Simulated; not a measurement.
Results of a calculation; reference values are marked as such.
Species: Ge4+. Configuration: [Ar] 3d10. Level of theory: scalar-relativistic Kohn-Sham, TASK exchange with Perdew-Wang LDA correlation, spin-polarised, spherical densities, finite nucleus; meta-GGA in the generalised Kohn-Sham scheme; Fermi nuclear charge, rms radius 4.0742 fm (a radial shooting solver on a logarithmic mesh with Libxc functionals).

Radial electron density D(r) = 4 pi r^2 rho(r):

r (bohr),D(r) (e/bohr)
0.004485,4.808
0.005793,7.275
0.007543,10.87
0.009744,15.54
0.01269,21.52
0.01652,28.21
0.02134,34.28
0.02779,38.47
0.03618,39.03
0.04674,36.14
0.06086,32.40
0.07925,32.47
0.1024,38.13
0.1333,44.87
0.1722,43.92
0.2242,33.51
0.292,23.89
0.3771,24.26
0.4911,28.68
0.6395,25.85
0.826,16.34
1.076,7.067
1.401,2.103
1.809,0.4423
2.356,0.05587
3.043,0.003933

D(r) has 3 maxima, at r = 0.0329, 0.148, 0.519 bohr, and minima at 0.0697, 0.327 bohr, inside which lie 2.09, 10.98 electrons.

Run time: the run behind this took 0.22 s (wall time) on one thread (processor not recorded).
